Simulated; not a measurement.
Hs2+, 106 electrons, occupied as [Rn] 5f14 6d5 7s1 (the NIST ground configuration). All-electron calculation, Dirac Kohn-Sham, Slater X-alpha with alpha = 0.559, spin-unpolarised, spherical densities, point nucleus; open shells fill j = l - 1/2 first. Program: a radial shooting solver on a logarithmic mesh with Libxc functionals.

Spin-orbit splittings of the eigenvalues, e(l+1/2) - e(l-1/2), with zeta = 2 splitting/(2l+1) and mean radii in bohr:

| shell | occ. | splitting (eV) | zeta (eV) | <r> j=l-1/2 | <r> j=l+1/2 |
|---|---|---|---|---|---|
| 2p | 6 | 8829 | 5886 | 0.03388 | 0.04660 |
| 3p | 6 | 2116 | 1411 | 0.1057 | 0.1284 |
| 3d | 10 | 376.1 | 150.4 | 0.1097 | 0.1160 |
| 4p | 6 | 593.1 | 395.4 | 0.2409 | 0.2831 |
| 4d | 10 | 98.77 | 39.51 | 0.2750 | 0.2865 |
| 4f | 14 | 28.53 | 8.150 | 0.2665 | 0.2718 |
| 5p | 6 | 165.3 | 110.2 | 0.4986 | 0.5842 |
| 5d | 10 | 23.63 | 9.452 | 0.6249 | 0.6520 |
| 5f | 14 | 4.398 | 1.256 | 0.8020 | 0.8235 |
| 6p | 6 | 30.24 | 20.16 | 1.118 | 1.371 |
| 6d | 5 | 2.088 | 0.8354 | 1.892 | 2.023 |

The calculation behind this took 0.19 s (wall time) on one thread (processor not recorded).
